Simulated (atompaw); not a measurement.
Si: PAW (atompaw) pseudisation with PBEsol, scalar-relativistic reference atom.

atompaw 4.2.0.5 input, output lines left out:

```
Si 14
GGA-PBESOL scalarrelativistic loggrid 1500 logderivrange -12 5 426
3 3 0 0 0 0
3 1 2
0 0 0
c
v
v
v
v
2
1.00 0.75 0.90 0.95
n
n
y
0.4
n
bloechl sinc
3 -0.5 vpsmatchnc
```

All-electron outer shells of the reference configuration (PBEsol, scalar-relativistic, ld1.x):

| shell | level (eV) | outermost node (bohr) | outermost maximum (bohr) |
| --- | --- | --- | --- |
| 1s | -1782.33 | – | 0.07 |
| 2s | -139.13 | 0.15 | 0.45 |
| 2p | -95.42 | – | 0.39 |
| 3s | -10.77 | 0.72 | 1.80 |
| 3p | -4.06 | 0.72 | 2.17 |

(1) Is a potential produced?

## Answers

(1) No. atompaw 4.2.0.5 stopped with "atompaw: terminating projector 1000": the iteration for the Blöchl projector did not settle.

Cost: the atompaw run behind this lasted 1.8 s of wall time on one thread (processor not recorded).
